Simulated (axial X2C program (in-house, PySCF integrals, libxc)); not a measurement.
**RgC⁺: from Re and ωe to a spectrum**

A bond curve at the PBE0 level, two-component, was computed with an in-house relativistic program for diatomic molecules (basis Rg dyall-cv3z [14s16p12d8f4g], C dyall-v3z [7s6p2d1f] (cores contracted in-house)) for the state Ω = 0 (closed shell). Its fit gives Re = 1.7381 Å, ωe = 1071.6 cm⁻¹, ωexe = 4.41 cm⁻¹ and αe = 2.786e-03 cm⁻¹; the masses are 282.0000 and 12.0000 u. Two-component means X2C with spin–orbit coupling and atomic mean-field Coulomb and Gaunt terms.

Task: Find the reduced mass, Be and the force constant.

Result: From the PBE0 values: μ = 11.5102 u. Be = 16.8576/(μ Re²) = 0.4848 cm⁻¹. k = 5.8918×10⁻⁷ μ ωe² = 7.79 mdyn/Å.

Task: Estimate De from a Morse curve and compare with the computed well depth of 6.007 eV to Rg+ + C.

Result: De(Morse) = ωe²/(4ωexe) = 8.071 eV against 6.007 eV computed, a ratio of 1.34. The extrapolation overshoots: the well softens faster than a Morse curve, or the lowest atomic limit lies below the one to which the curve heads.

Task: Where do the fundamental and the first overtone lie?

Result: ν(1←0) = ωe − 2ωexe = 1062.8 cm⁻¹; ν(2←0) = 2ωe − 6ωexe = 2116.7 cm⁻¹.

Task: Estimate the centrifugal constant by the Kratzer relation.

Result: D = 4Be³/ωe² = 3.97e-07 cm⁻¹.

Task: A Morse curve ties αe to the other constants (Pekeris). How well does that hold?

Result: αe(Morse) = 6Be²/ωe × (√(ωexe/Be) − 1) = 2.653e-03 cm⁻¹; the PBE0 curve gives 2.786e-03 cm⁻¹, a ratio of 0.95.

The state is a single determinant with fixed occupations, the lowest that a limited PBE0 search found. De is counted from the lowest determinant-based energies of the atoms at the same level, without counterpoise correction. A 2c atom that is not at its ground J level misses part of its spin–orbit lowering, and De is too large by that part (0.04 eV or less for light atoms). This holds for PBE0. The functionals have no current-density term, which raises determinants with orbital currents, atoms included.

Cost: the run behind this (2 atoms in its input) took 9 s on one thread of Arm Neoverse V1. The host was shared, so the time is rough.
